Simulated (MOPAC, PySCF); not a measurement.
C₈H₇N, SMILES `c1ccc2[nH]ccc2c1`, neutral singlet in the gas phase. 

Cartesian coordinates (Å):
```xyz
16

C     -2.0952     0.6895    -0.0222
C     -2.0754    -0.7160    -0.1169
C     -0.8796    -1.4199    -0.1252
C      0.3054    -0.6823    -0.0362
N      1.6134    -1.0948    -0.0211
C      2.4380    -0.0007     0.0802
C      1.6830     1.1423     0.1328
C      0.3094     0.7364     0.0601
C     -0.9190     1.4184     0.0659
H     -3.0558     1.2098    -0.0186
H     -3.0191    -1.2622    -0.1850
H     -0.8665    -2.5099    -0.1987
H      1.9220    -2.0539    -0.0760
H      3.5193    -0.1229     0.1075
H      2.0639     2.1577     0.2142
H     -0.9438     2.5084     0.1390
```
Charge 0, multiplicity 1.

All levels are single points at this geometry (PBE0-D3(BJ)/def2-SVP); Pople sets use spherical d functions. Orbital energies aren't observables, and empty levels follow the basis.

```csv
level,HOMO (eV),LUMO (eV),gap (eV),dipole (D),"vertical IE, Delta-SCF (eV)"
PBE0-D3(BJ)/def2-TZVP in PySCF,-5.95,-0.37,5.58,2.23,7.69
B3LYP/3-21G in PySCF,-5.46,-0.01,5.45,2.30,–
B3LYP/6-311+G** in PySCF,-5.79,-0.62,5.18,2.18,–
B3LYP/6-31G* in PySCF,-5.39,-0.05,5.34,2.22,7.41
BP86/6-31G* in PySCF,-4.76,-0.85,3.90,2.26,–
M06-2X/6-31G* in PySCF,-6.71,0.84,7.55,2.21,–
PBE/6-31G* in PySCF,-4.67,-0.76,3.91,2.26,7.34
HF/3-21G in PySCF,-7.66,3.61,11.27,2.16,–
HF/6-31G* in PySCF,-7.50,3.64,11.13,2.14,–
HF/STO-3G in PySCF,-5.88,6.72,12.61,1.99,–
AM1 in MOPAC,-8.42,0.32,8.74,1.98,–
PM6 in MOPAC,-8.46,0.10,8.57,2.09,–
PM7 in MOPAC,-8.57,-0.03,8.54,2.16,–
```
